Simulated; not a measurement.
trans-Cu(NH3)2(malonaldehydate)2 (C6H12CuN2O4). The state is a doublet with charge 0. Geometry PBE-D4/def2-SVP, basis def2-TZVP.

```json
{"run": "A", "HOMO (eV)": "-4.31", "LUMO (eV)": "-3.33"}
{"run": "B", "HOMO (eV)": "-6.27", "LUMO (eV)": "-1.97"}
{"run": "C", "HOMO (eV)": "-4.01", "LUMO (eV)": "-3.53"}
{"run": "D", "HOMO (eV)": "-8.37", "LUMO (eV)": "0.28"}
```

Single mean-field runs in def2-TZVP are fitted with def2-universal-jkfit. No other spin state of charge 0 was run.

HOMO and LUMO are taken over both spins.

**Question.** The runs used PBE, PBE0, r2SCAN, ωB97M-V. Estimate which is which.

**Answer.** A r2SCAN (0 % exact exchange); B PBE0 (25 % exact exchange); C PBE (0 % exact exchange); D ωB97M-V (range-separated). Exact exchange lowers occupied and raises empty levels; among semilocal functionals meta-GGAs tend to open the gap a little, and such runs are hard to tell apart. The gap grows from 0.48 eV (PBE) to 8.64 eV (ωB97M-V).

Run times: 4 timed runs behind this (inputs of 25 atoms) needed 6.5 to 11 s of wall time each, on one NVIDIA H100 GPU, with 2 threads of AMD EPYC 7R13. The hosts and some GPUs were shared, so the times are rough. The program was a development build.
